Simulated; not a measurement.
`[CH3][W]([NH2])(=[O])=[S]`, charge 0, multiplicity 1.

Q: Give a relaxed structure at PBE0-D4/def2-TZVP. (Best estimate.)

A: the program gave:
```xyz
10

C    -0.398    0.158    1.498
W     0.123   -0.675   -0.370
N     0.507    0.788   -1.565
O     1.510   -1.606   -0.058
S    -1.563   -1.834   -0.994
H    -0.599   -0.639    2.218
H     0.430    0.768    1.871
H    -1.292    0.778    1.403
H    -0.163    1.172   -2.216
H     1.445    1.090   -1.788
```
This is one stationary point; other conformers may exist.

Wall time of a run on this molecule: PBE0-D4/def2-TZVP vibrational analysis, 2.4 min. It ran on 4 threads of Arm Neoverse V2. Shared host; development build.
